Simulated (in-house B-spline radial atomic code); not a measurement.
Spin-orbit splittings of orbital energies (j = l + 1/2 less j = l - 1/2) and ratios of mean radii (lower j over upper j) along the 86-electron series, configuration [Xe] 4f14 5d10 6s2 6p6. Computed with an all-electron radial atomic-structure program (B-spline basis): Dirac-Hartree-Fock, average of the configuration, finite nuclei.

```json
{"ion": "Rn", "Z": "86", "splitting of 4d (eV)": "30.188", "radius ratio of 4d": "0.97331", "splitting of 5p (eV)": "33.554", "radius ratio of 5p": "0.91169", "splitting of 6p (eV)": "4.2546", "radius ratio of 6p": "0.86804"}
{"ion": "Fr+", "Z": "87", "splitting of 4d (eV)": "32.165", "radius ratio of 4d": "0.97284", "splitting of 5p (eV)": "36.671", "radius ratio of 5p": "0.91083", "splitting of 6p (eV)": "5.2819", "radius ratio of 6p": "0.88556"}
{"ion": "Ra2+", "Z": "88", "splitting of 4d (eV)": "34.242", "radius ratio of 4d": "0.97237", "splitting of 5p (eV)": "40.021", "radius ratio of 5p": "0.90989", "splitting of 6p (eV)": "6.4354", "radius ratio of 6p": "0.89469"}
{"ion": "Ac3+", "Z": "89", "splitting of 4d (eV)": "36.424", "radius ratio of 4d": "0.97188", "splitting of 5p (eV)": "43.617", "radius ratio of 5p": "0.90887", "splitting of 6p (eV)": "7.7046", "radius ratio of 6p": "0.90013"}
{"ion": "Th4+", "Z": "90", "splitting of 4d (eV)": "38.714", "radius ratio of 4d": "0.97139", "splitting of 5p (eV)": "47.469", "radius ratio of 5p": "0.90778", "splitting of 6p (eV)": "9.0892", "radius ratio of 6p": "0.90358"}
{"ion": "Pa5+", "Z": "91", "splitting of 4d (eV)": "41.116", "radius ratio of 4d": "0.9709", "splitting of 5p (eV)": "51.594", "radius ratio of 5p": "0.90661", "splitting of 6p (eV)": "10.594", "radius ratio of 6p": "0.90581"}
{"ion": "U6+", "Z": "92", "splitting of 4d (eV)": "43.634", "radius ratio of 4d": "0.97039", "splitting of 5p (eV)": "56", "radius ratio of 5p": "0.90538", "splitting of 6p (eV)": "12.222", "radius ratio of 6p": "0.90723"}
```

Task: With what power of Z does the column «splitting of 6p (eV)» change over this range?

Result: A fit of the logarithm of its size against log Z from Z = 86 to 92 has slope 15.59. An unscreened hydrogenic electron would give 4 at low Z; screening and relativity both raise the apparent power.

Timing: 7 timed runs behind this needed 1.3 to 2.1 s of wall time each (median 1.7 s), on one thread (processor not recorded).
